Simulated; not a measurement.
Species: Np62+. Configuration: [Ar] 3d10 4s2 4p1 (the NIST ground configuration). All-electron calculation, scalar-relativistic Kohn-Sham, PBEsol, spin-polarised, spherical densities, finite nucleus; open shells are filled with parallel spins first (spin-orbit coupling, left out, can overturn this in heavy ions); Fermi nuclear charge, rms radius 5.7436 fm. Program: a radial shooting solver on a logarithmic mesh with Libxc functionals.

Radial electron density D(r) = 4 pi r^2 rho(r):

```
   r/bohr * D(r) (the largest magnitude, 178, reaches the edge; | marks zero)
0.0006069 |   *
0.0007654 |    *
 0.000973 |      *
 0.001227 |        *
  0.00156 |           *
 0.001983 |               *
 0.002501 |                    *
 0.003179 |                         *
 0.004009 |                              *
 0.005097 |                                   *
 0.006428 |                                       *
 0.008171 |                                        *
  0.01031 |                                       *
   0.0131 |                                     *
  0.01665 |                                   *
    0.021 |                                    *
   0.0267 |                                           *
  0.03367 |                                                   *
   0.0428 |                                                      *
  0.05398 |                                                 *
  0.06862 |                                         *
  0.08654 |                                         *
     0.11 |                                               *
   0.1399 |                                           *
   0.1764 |                           *
   0.2242 |            *
   0.2828 |      *
   0.3595 |  *
   0.4533 |*
   0.5763 *
   0.7268 *
```

D(r) has 3 maxima, at r = 0.00830, 0.0415, 0.117 bohr, and minima at 0.0172, 0.0768 bohr, inside which lie 1.85, 10.88 electrons.

Run time: the run behind this took 0.16 s of wall time on one thread (processor not recorded).
